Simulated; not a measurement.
Reactions of C2H4ClNSi, SMILES `C=C=N[SiH2]Cl`.

Program: an electronic-structure code. Geometries: PBE0-D4/def2-TZVP. ΔE: electronic, gas phase. CCSD(T)/CBS is the MP2 limit (def2-TZVPP, def2-QZVPP) plus CCSD(T) − MP2 in def2-TZVPP, frozen cores. This one scheme is used for every species. Double bonds are as drawn, so ΔE can hold a change between cis and trans. DFT in def2-TZVPP. For Se outer-core shells are correlated without core-valence functions, which leaves a few kJ/mol of doubt a bond. Scalar relativity is left out up to krypton. One conformer a species, not always the lowest.

```tsv
reaction	CCSD(T)/CBS(def2) (eV)
`C=C=N[SiH2]Cl` + `[CH3][Al]([NH2])[OH]` → `[NH2][Al]([OH])[SiH2]Cl` + `C=C=NC`	?
`C=C=N[SiH2]Cl` + `F[Si](F)(S)Cl` → `F[Si](F)(Cl)S[SiH2]Cl` + `C=C=N`	0.07
`C=C=N[SiH2]Cl` + `B/C=C/O` → `O/C=C/[SiH2]Cl` + `BN=C=C`	?
`C=C=N[SiH2]Cl` + `[CH3][Zn][CH2]S` → `[CH3][Zn][SiH2]Cl` + `C=C=NCS`	?
`C=C=N[SiH2]Cl` + `C=C[Si](Cl)(Cl)Cl` → `Cl[SiH2]/C=C\[Si](Cl)(Cl)Cl` + `C=C=N`	0.83
`C=C=N[SiH2]Cl` + H₂Se → `Cl[SiH2][SeH]` + `C=C=N`	0.11
`C=C=N[SiH2]Cl` + `BN[SiH2][SiH3]` → `BN([SiH2][SiH3])[SiH2]Cl` + `C=C=N`	0.13
`C=C=N[SiH2]Cl` + `CCO` → `CCO[SiH2]Cl` + `C=C=N`	-0.39
`C=C=N[SiH2]Cl` + `N=CO` → `O/C=N/[SiH2]Cl` + `C=C=N`	0.06
```

Task: Fill in the missing values. (Best estimate.)

Result: The calculation gave: `C=C=N[SiH2]Cl` + `[CH3][Al]([NH2])[OH]` → `[NH2][Al]([OH])[SiH2]Cl` + `C=C=NC`: +1.36 eV; `C=C=N[SiH2]Cl` + `B/C=C/O` → `O/C=C/[SiH2]Cl` + `BN=C=C`: -0.13 eV; `C=C=N[SiH2]Cl` + `[CH3][Zn][CH2]S` → `[CH3][Zn][SiH2]Cl` + `C=C=NCS`: +0.99 eV.

Largest T1 diagnostic: 0.017, for `BN=C=C`.

Wall-clock times of runs on species here (3 to 15 atoms): PBE0-D4/def2-TZVPP single point (23 runs), 0.56 to 8 s each on 2 to 4 threads, plus one NVIDIA H100 GPU for 3 of the runs; PBE0-D4/def2-TZVP vibrational analysis (13 runs), 4.5 s to 5.1 min each on 2 to 4 threads. They ran on various AMD EPYC, Arm Neoverse and Intel Xeon processors (where recorded). Some hosts and some GPUs were shared, so the times are rough. The program was a development build.
